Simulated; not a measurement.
Reaction (redistribution): `C=C[SiH2][SiH2]F` + `[SiH3]N[SiH](Cl)Cl` → `C=C[SiH2]N[SiH](Cl)Cl` + `F[SiH2][SiH3]`

Program: an electronic-structure code. Geometries: PBE0-D4/def2-TZVP. ΔE: electronic, gas phase. CBS: MP2 limit from def2 TZ/QZ plus the TZ coupled-cluster correction, frozen cores. One conformer a species, not always the lowest.

```tsv
species	CCSD/CBS(def2) energy (Eh)
`C=C[SiH2][SiH2]F`	-758.26595
`[SiH3]N[SiH](Cl)Cl`	-1555.54822
`C=C[SiH2]N[SiH](Cl)Cl`	-1632.83267
`F[SiH2][SiH3]`	-680.98481
```

(1) Work out ΔE.

Largest T1 diagnostic among the species: 0.012.

## Answers

(1) ΔE = (-1632.83267) + (-680.98481) − (-758.26595) − (-1555.54822) = -0.00331 Eh = -2.1 kcal/mol. CCSD(T)/CBS gives -2.4 kcal/mol.

The D4 term adds −2.2 kcal/mol with B3LYP and −1.3 kcal/mol with PBE0; it sums over pairs of atoms, weighted by their polarisabilities, and B3LYP, whose exchange is more repulsive, gets the larger term. In def2-TZVPP, CCSD(T) changes the Hartree–Fock value by −2.0 kcal/mol (the triples alone add −0.3 kcal/mol) and MP2 changes it by −2.0 kcal/mol.

B3LYP here is the variant with VWN-RPA as its local correlation; programs differ in this.

Wall times of runs on species here: PBE0-D4/def2-TZVP vibrational analysis (3 runs), 40 s to 3.4 min each. They ran on 2 to 4 threads of Arm Neoverse V1 (where recorded). Some shared hosts; development build.
